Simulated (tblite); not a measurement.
Computed with GFN2-xTB (tblite): harmonic, unscaled wavenumbers at the GFN2-xTB geometry, gas phase. Errors from tens to a few hundred cm⁻¹ against measured bands are possible. Modes of hydrogen on silicon can be 10 to 20 % off. One conformer each. Thermal functions are those of the rigid rotor and harmonic oscillator, without mixing of conformers.

**Question.** Order these by their ideal-gas entropy at 298.15 K and 1 bar, highest first (J/(mol K)).
A. `COC(=C=S)C(F)(F)F`
B. `C1([P@](=O)(CC=C)C=C)CC1`
C. `CO[SiH2]/C(=C\F)[SiH2][SiH2]C`
D. `C#CC[P@@]1(=O)CCC[C@H]1C`
E. `C1CC(=C(C)[P@@]1(=O)C)C=C`

**Answer.** C (532.0), B (472.6), E (446.1), D (435.1), A (419.6).

```csv
SMILES,atoms,mass (u),symmetry number,modes under 300 cm⁻¹,ZPE (kJ/mol),S translation (J/(mol K)),S rotation,S vibration,S,Cp
CO[SiH2]/C(=C\F)[SiH2][SiH2]C,22,180.03,1,13,397.4,173.6,129.8,228.6,532.0,232.4
C=CC[P@](=O)(C=C)C1CC1,23,156.07,1,10,488.8,171.8,126.1,174.7,472.6,194.3
C=CC1=C(C)[P@](C)(=O)CC1,23,156.07,1,10,492.9,171.8,125.6,148.7,446.1,193.3
C#CC[P@@]1(=O)CCC[C@H]1C,23,156.07,1,9,496.2,171.8,124.7,138.5,435.1,190.0
COC(=C=S)C(F)(F)F,12,155.99,1,8,171.3,171.8,124.6,123.2,419.6,143.4
```

Entropies and Cp are for 298.15 K and 1 bar.

Timing: 4 of the runs behind this (GFN2-xTB harmonic vibrations; inputs of 12 to 23 atoms) needed 0.37 to 1.4 s of wall time each, on one thread of Arm Neoverse V1 or Arm Neoverse V2. The hosts were shared, so the times are rough.
